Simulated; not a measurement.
Born–Oppenheimer molecular dynamics of B2Cl2H4 (8 atoms, charge 0, multiplicity 1). It goes on from the last frame of an earlier run, with new velocities.

Level of theory: RKS PBE0-D4/STO-3G.

```yaml
ensemble: NVT, Nosé–Hoover chain
time_step: 0.5 fs
steps_asked: 100
set_temperature: 300 K
thermostat: time constant 300 fs, chain length 1
temperature_schedule: 25 steps to 300 K, then 75 steps to 10 K
seed: 296275
```

Frames 0.5 fs apart, positions in Å.

Velocities at 15.0 fs (Å/ps):

```
B -3.94 2.54 -4.83
Cl 1.09 0.46 0.51
B 3.99 -0.63 -2.76
Cl 0.11 -0.44 0.65
H 11.56 0.61 -13.22
H -14.81 -23.91 39.43
H -13.15 3.78 5.23
H -26.46 -1.49 9.26
```

```xyz
8
Properties=species:S:1:pos:R:3 time_fs=15.0 energy_less_start_eV=-0.001 T=302
B -0.379 1.200 -0.442
Cl -1.204 -0.079 0.854
B 0.352 -1.271 0.369
Cl 1.159 0.033 -0.836
H -1.160 1.251 -1.297
H 0.074 2.125 0.092
H 1.071 -1.439 1.267
H -0.034 -2.178 -0.268
8
Properties=species:S:1:pos:R:3 time_fs=15.5 energy_less_start_eV=-0.008 T=310
B -0.381 1.201 -0.444
Cl -1.203 -0.079 0.854
B 0.353 -1.271 0.367
Cl 1.159 0.033 -0.836
H -1.154 1.252 -1.304
H 0.066 2.113 0.112
H 1.064 -1.437 1.270
H -0.047 -2.179 -0.263
8
Properties=species:S:1:pos:R:3 time_fs=16.0 energy_less_start_eV=-0.011 T=315
B -0.383 1.202 -0.446
Cl -1.203 -0.079 0.854
B 0.355 -1.272 0.366
Cl 1.159 0.032 -0.835
H -1.148 1.253 -1.313
H 0.058 2.103 0.133
H 1.058 -1.435 1.274
H -0.060 -2.179 -0.258
8
Properties=species:S:1:pos:R:3 time_fs=16.5 energy_less_start_eV=-0.013 T=317
B -0.385 1.203 -0.448
Cl -1.202 -0.079 0.855
B 0.357 -1.272 0.364
Cl 1.159 0.032 -0.835
H -1.142 1.254 -1.323
H 0.050 2.093 0.153
H 1.051 -1.433 1.279
H -0.074 -2.178 -0.253
8
Properties=species:S:1:pos:R:3 time_fs=17.0 energy_less_start_eV=-0.012 T=315
B -0.387 1.204 -0.450
Cl -1.201 -0.079 0.855
B 0.358 -1.272 0.363
Cl 1.159 0.032 -0.835
H -1.135 1.256 -1.334
H 0.042 2.085 0.174
H 1.045 -1.431 1.284
H -0.087 -2.178 -0.247
8
Properties=species:S:1:pos:R:3 time_fs=17.5 energy_less_start_eV=-0.008 T=311
B -0.389 1.205 -0.452
Cl -1.200 -0.078 0.855
B 0.360 -1.273 0.362
Cl 1.159 0.032 -0.835
H -1.129 1.259 -1.346
H 0.033 2.078 0.194
H 1.039 -1.428 1.291
H -0.100 -2.176 -0.241
8
Properties=species:S:1:pos:R:3 time_fs=18.0 energy_less_start_eV=-0.001 T=302
B -0.391 1.205 -0.454
Cl -1.200 -0.078 0.855
B 0.361 -1.273 0.360
Cl 1.159 0.032 -0.835
H -1.122 1.262 -1.359
H 0.024 2.072 0.214
H 1.033 -1.426 1.298
H -0.112 -2.174 -0.234
8
Properties=species:S:1:pos:R:3 time_fs=18.5 energy_less_start_eV=0.009 T=289
B -0.393 1.206 -0.455
Cl -1.199 -0.078 0.855
B 0.361 -1.274 0.359
Cl 1.159 0.031 -0.834
H -1.115 1.265 -1.373
H 0.015 2.066 0.233
H 1.028 -1.424 1.305
H -0.123 -2.172 -0.228
8
Properties=species:S:1:pos:R:3 time_fs=19.0 energy_less_start_eV=0.023 T=271
B -0.395 1.206 -0.456
Cl -1.198 -0.078 0.856
B 0.362 -1.274 0.357
Cl 1.160 0.031 -0.834
H -1.107 1.270 -1.386
H 0.005 2.061 0.250
H 1.023 -1.421 1.312
H -0.133 -2.169 -0.222
8
Properties=species:S:1:pos:R:3 time_fs=19.5 energy_less_start_eV=0.039 T=250
B -0.397 1.206 -0.457
Cl -1.197 -0.078 0.856
B 0.362 -1.275 0.356
Cl 1.160 0.031 -0.834
H -1.099 1.274 -1.400
H -0.005 2.057 0.266
H 1.018 -1.419 1.319
H -0.143 -2.166 -0.216
8
Properties=species:S:1:pos:R:3 time_fs=20.0 energy_less_start_eV=0.057 T=227
B -0.399 1.206 -0.457
Cl -1.196 -0.078 0.856
B 0.362 -1.276 0.355
Cl 1.160 0.031 -0.834
H -1.090 1.280 -1.413
H -0.016 2.053 0.280
H 1.013 -1.417 1.325
H -0.152 -2.163 -0.210
8
Properties=species:S:1:pos:R:3 time_fs=20.5 energy_less_start_eV=0.074 T=205
B -0.402 1.206 -0.457
Cl -1.195 -0.078 0.856
B 0.362 -1.276 0.354
Cl 1.160 0.031 -0.834
H -1.080 1.285 -1.426
H -0.026 2.049 0.291
H 1.008 -1.415 1.331
H -0.159 -2.159 -0.205
```

Of the whole run (50 fs, mean temperature of the second half 196 K): The conserved energy stayed within 0.047 meV per atom of its start (net change -0.015 meV per atom), so the integration is sound. The schedule's set-point averaged 107 K over the second half and the system 196 K, so it lags behind the ramp. A run of 0.05 ps of so small a system gives no equilibrium averages. Limits of this set-up: minimal basis.

Run time: 57 s on 1 CPU thread of a shared host.
